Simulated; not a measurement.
Problem. The astatine ion At35+, configuration [Kr] 4d10 4f4. All-electron calculation, Dirac Kohn-Sham, PBE, spin-unpolarised, spherical densities, point nucleus; open shells are shared between the two j in proportion to 2j + 1. Program: a radial shooting solver on a logarithmic mesh with Libxc functionals.

Spin-orbit splittings of the eigenvalues, e(l+1/2) - e(l-1/2), with zeta = 2 splitting/(2l+1) and mean radii in bohr:

| shell | occ. | splitting (eV) | zeta (eV) | <r> j=l-1/2 | <r> j=l+1/2 |
|---|---|---|---|---|---|
| 2p | 6 | 2601 | 1734 | 0.05196 | 0.06126 |
| 3p | 6 | ? | ? | 0.1553 | 0.1719 |
| 3d | 10 | 124.4 | 49.75 | 0.1489 | 0.1539 |
| 4p | 6 | 168.6 | 112.4 | 0.3446 | 0.3728 |
| 4d | 10 | 33.82 | 13.53 | 0.3650 | 0.3730 |
| 4f | 4 | 9.417 | 2.690 | 0.3483 | 0.3518 |

Estimate the 3p splitting.

Solution. 591.5 eV (zeta = 394.4 eV).

Time and hardware: the calculation behind this took 0.17 s of wall time on one thread (processor not recorded).
